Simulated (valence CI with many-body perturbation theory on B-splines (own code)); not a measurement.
**Missing levels of Pa⁷⁶⁺**

Computed by configuration interaction combined with many-body perturbation theory (CI+MBPT): five valence electrons over a frozen Dirac-Fock core [Ne], a basis of 11 s, 11 p, 10 d, 8 f, 5 g, 2 h functions for each j, with the one-electron correlation potential Σ1 (screened to all orders), the two-electron term Σ2, the three-electron term Σ3, Breit, model QED; selected single and double excitations, second order for the rest, scaled by the run's own slope (own B-spline code, finite nucleus).

The last digits are not significant, and no measured levels were compared; by estimate large intervals hold to a few tenths of a per cent, small ones and those within an open d or f shell to about a per cent. Among the levels kept, up to 3300 cm⁻¹ of a level comes from second order outside the variational space, and about a tenth of that is noise between levels of different J, which matters for small intervals.

```csv
Level,E (eV)
(3s^2 3p1/2^2 3p3/2) J=3/2,0.0
(3s^2 3p1/2^2 3d3/2) J=3/2,300.4
(3s^2 3p1/2^2 3d5/2) J=5/2,530.1
(3s^2 3p1/2 3p3/2^2) J=3/2,?
(3s^2 3p1/2 3p3/2^2) J=5/2,?
(3s^2 3p1/2 3p3/2^2) J=1/2,997.0
(3s 3p1/2^2 3p3/2^2) J=5/2,?
(3s 3p1/2^2 3p3/2^2) J=3/2,1241.5
(3s 3p1/2^2 3p3/2^2) J=1/2,1248.9
(3s^2 3p1/2 3p3/2 3d3/2) J=5/2 [a],?
(3s^2 3p1/2 3p3/2 3d3/2) J=1/2 [a],?
(3s^2 3p1/2 3p3/2 3d3/2) J=3/2 [a],1265.0
(3s^2 3p1/2 3p3/2 3d3/2) J=7/2,1273.1
(3s^2 3p1/2 3p3/2 3d3/2) J=5/2 [b],1314.3
(3s^2 3p1/2 3p3/2 3d3/2) J=1/2 [b],1331.4
(3s^2 3p1/2 3p3/2 3d3/2) J=3/2 [b],1335.5
(3s^2 3p1/2 3p3/2 3d5/2) J=7/2 [a],?
(3s^2 3p1/2 3p3/2 3d5/2) J=9/2,1485.5
(3s^2 3p1/2 3p3/2 3d5/2) J=3/2 [a],1487.5
(3s^2 3p1/2 3p3/2 3d5/2) J=5/2 [a],1491.9
```

Levels are named by their leading jj configuration (3d3/2^4 stands for four electrons in 3d with j = 3/2), which in mixed levels can hold well under half, so a name can repeat and another be missing. Letters in brackets count levels of one name in rising energy.

**Question.** The levels stand in rising order. What does the calculation give for the missing energies?

**Answer.** (3s^2 3p1/2 3p3/2^2) J=3/2 962.2; (3s^2 3p1/2 3p3/2^2) J=5/2 976.6; (3s 3p1/2^2 3p3/2^2) J=5/2 1209.2; (3s^2 3p1/2 3p3/2 3d3/2) J=5/2 [a] 1257.8; (3s^2 3p1/2 3p3/2 3d3/2) J=1/2 [a] 1263.2; (3s^2 3p1/2 3p3/2 3d5/2) J=7/2 [a] 1469.5.

Time and hardware: the run behind this took 2.6 min (wall time) on one thread of Arm Neoverse V1. The host was shared with other jobs, which can slow a run.
